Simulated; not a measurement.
Reactions of C$_{2}$H$_{10}$Al$_{2}$Si (`C[CH]([SiH3])[AlH][AlH2]`).

Computed with an electronic-structure code on PBE0-D4/def2-TZVP structures; ΔE is electronic, products minus reactants. CCSD(T)/CBS is the MP2 limit (def2-TZVPP, def2-QZVPP) plus CCSD(T) − MP2 in def2-TZVPP, frozen cores. This one scheme is used for every species. One conformer a species, not always the lowest.

(1) Order these by ΔE at CCSD(T)/CBS, lowest first. (Best estimate.)
A. `C[CH]([SiH3])[AlH][AlH2]` + `CNBN` → `CN[BH][AlH2]` + `C[CH]([SiH3])[AlH][NH2]`
B. `C[CH]([SiH3])[AlH][AlH2]` + `CC(C)S` → `CC(C)S[SiH3]` + `C[CH2][AlH][AlH2]`
C. `C[CH]([SiH3])[AlH][AlH2]` + H₂O → `[OH][AlH][AlH2]` + `CC[SiH3]`
D. `C[CH]([SiH3])[AlH][AlH2]` + `CBBF` → `C[BH][AlH][AlH2]` + `CC([SiH3])BF`

Largest T1 diagnostic: 0.014, for `CN[BH][AlH2]`.

## Answers

(1) C (-137.8 kJ/mol), B (-47.4 kJ/mol), D (-14.5 kJ/mol), A (+15.6 kJ/mol).

Wall times of runs on species here: PBE0-D4/def2-TZVP vibrational analysis (10 runs), 0.8 s to 5.3 min each. They ran on 2 to 4 threads of various Arm Neoverse and Intel Xeon processors (where recorded). Some shared hosts; development build.
